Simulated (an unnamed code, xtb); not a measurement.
## C7H6ClN: 3 structures ranked

3 gas-phase structures of C7H6ClN, from a drawn sample of its isomers (lower ones may exist). Each was relaxed with GFN2-xTB; where two conformers were screened, the lower at r2SCAN-D4/def2-SVP is listed:

A. `[H]/N=C\c1ccc(Cl)cc1`, a singlet
B. `C=Cc1ccc(Cl)cn1`, a singlet
C. `C[C@@H]1C=CC(Cl)=C1C#N`, a singlet

Which do you expect lowest at r2SCAN-D4/def2-SVP, and how would the others follow?

Calculated order at r2SCAN-D4/def2-SVP: A (0.0), B (18.2), C (85.9) kJ/mol.

Energies above the lowest of each column, in kJ/mol; the last columns are at PBE0-D3(BJ)/def2-SVP geometries:

| structure | GFN2-xTB | HF/STO-3G | r2SCAN-D4/def2-SVP | PBE0-D3(BJ)/def2-SVP | CCSD(T)/def2-SVP + ΔMP2/def2-TZVPP |
| --- | --- | --- | --- | --- | --- |
| A | 9.8 | 8.3 | 0.0 | 0.0 | 0.0 |
| B | 0.0 | 18.6 | 18.2 | 19.4 | 25.2 |
| C | 71.8 | 0.0 | 85.9 | 84.2 | 60.1 |

CCSD(T)/def2-SVP + ΔMP2/def2-TZVPP puts A lowest; GFN2-xTB picks B, HF/STO-3G picks C. Flexible structures stand in one conformer each, not always the lowest. ΔMP2 is the change of the MP2 energy from the smaller to the larger basis.

Programs: unnamed code, xtb 6.7.1.

Wall time of the runs with 15 atoms in the input: unnamed code (15 runs), 0.2 to 51 s each. They ran on 4 threads of Arm Neoverse V2. The times give a sense of scale. The hosts were shared with other jobs. The unnamed code was a development build.
